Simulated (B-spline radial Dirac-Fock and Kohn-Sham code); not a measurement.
**Core and valence levels of Cf⁹⁴⁺**

System: californium as Cf⁹⁴⁺, 1s2 2s2; nuclear rms radius 5.8435 fm (A = 251).

Input file task.json (cfg lists n, l and occupation; rrms is the nuclear radius in fm):

```json
{"items": [{
  "Z": 98,
  "q": 94,
  "cfg": [[1, 0, 2], [2, 0, 2]],
  "A": 251,
  "rrms": 5.8435,
  "do": ["binding"]
}]}
```

Command: `python xray_run.py task.json out`

The computed values come from a radial atomic solver: relaxed Dirac-Fock hole states (ΔSCF) with Breit and QED corrections and a finite nucleus. Electron correlation is not included. Energies are counted from the vacuum level.

All terms are in eV, carry their sign (relaxation lowers the binding energy) and add up to the binding energy; ⟨r⟩ is the mean radius of the orbital in the initial state.

```
subshell  −ε (Koopmans)  relaxation    Gaunt  retardation  self-energy  vacuum polarisation  binding energy  ⟨r⟩ (bohr)
       K       149941.4       -7.87  -457.55         5.32      -450.23               123.69        149154.7       0.012
      L1        38046.0       -0.48   -59.72         5.35       -83.28                22.18         37930.0       0.049
```

For the deepest level, K (1s), the Breit terms make up -0.303 % of the binding energy, QED -0.219 % and orbital relaxation -0.005 %.

Going to the tabulated ground configuration of the next ion removes an electron from L1 (2s), computed at 37930.0 eV. NIST lists 37900 ± 400 eV as the ionisation energy of this species (theoretical), -30.01 eV from the computed value, within the stated uncertainty.
